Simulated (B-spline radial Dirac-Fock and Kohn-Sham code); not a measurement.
## Cross section and asymmetry of the 5s subshell of Ac³⁺

System: the Ac³⁺ ion, [Xe] 4f14 5d10 6s2 6p6. The computed 5s threshold is 309.2 eV; without correlation, outer thresholds are uncertain by 1 to 2 eV.

Input of the calculation (task.json; shells as n, l, electrons):

```json
{"items": [{
  "Z": 89,
  "q": 3,
  "cfg": [[1, 0, 2], [2, 0, 2], [2, 1, 6], [3, 0, 2], [3, 1, 6], [3, 2, 10], [4, 0, 2], [4, 1, 6], [4, 2, 10], [4, 3, 14], [5, 0, 2], [5, 1, 6], [5, 2, 10], [6, 0, 2], [6, 1, 6]],
  "A": 227,
  "rrms": 5.6697,
  "do": ["binding", "quiet", "photo", "scan"],
  "hv": [21.22, 892.0, 1253.6, 1486.9, 2000, 3680.0, 4000, 4830.0, 5470.0, 22162.9, 30000, 40000, 61700.0, 78800.0, 127000.0, 136000.0]
}]}
```

Command: `python xray_run.py task.json out`

Method: Dirac-Hartree-Slater photoionisation with all multipoles and Dirac-Fock thresholds. Computed with a radial atomic solver. Interchannel coupling and autoionising resonances are not included, so magnitudes near threshold are approximate.

```csv
kinetic energy (eV),σ (Mb),β
1.5,0.0552,0.63
1.9,0.0552,0.63
2.3,0.0552,0.64
2.9,0.0552,0.64
3.7,0.0552,0.65
4.6,0.0553,0.65
5.7,0.0553,0.66
7.2,0.0553,0.67
9.0,0.0553,0.69
11.2,0.0552,0.70
14.0,0.0548,0.72
17.5,0.0540,0.73
21.9,0.0539,0.76
27.4,0.0537,0.80
34.2,0.0530,0.85
42.8,0.0519,0.89
53.5,0.0505,0.95
66.9,0.0487,1.00
83.7,0.0469,1.06
104.7,0.0451,1.12
130.9,0.0430,1.19
163.6,0.0405,1.26
204.6,0.0374,1.34
255.8,0.0340,1.40
319.9,0.0304,1.47
400.0,0.0264,1.52
```

The cross section shows no minimum in this range. Its largest value, 0.0553 Mb, lies 7 eV above threshold. β ranges from 0.63 (at 1.5 eV) to 1.52.
